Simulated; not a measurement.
Harmonic frequencies (cm⁻¹) at PBE0-D4/def2-TZVP from the program: 154, 167, 229, 466, 582, 588, 644, 684, 715, 794, 926, 1014, 1044, 1158, 1302, 1408, 1921, 1958, 2606, 3605, 3824.

Each molecule was computed in one conformer, which needn't be the lowest.

(1) Which molecule is it?
A. `C=C1[SiH2]C1=O`
B. `F[C@H]1[SiH2][C@@H]1Cl`
C. `OB[NH][AlH2]`
D. `B[O][AlH][NH2]`

Answers

(1) C.

Wall times of runs on species here: PBE0-D4/def2-TZVP vibrational analysis (4 runs), 1.8 to 2.5 min each. They ran on 2 to 4 threads of Arm Neoverse V1 or Arm Neoverse V2 (where recorded). Some shared hosts; development build.
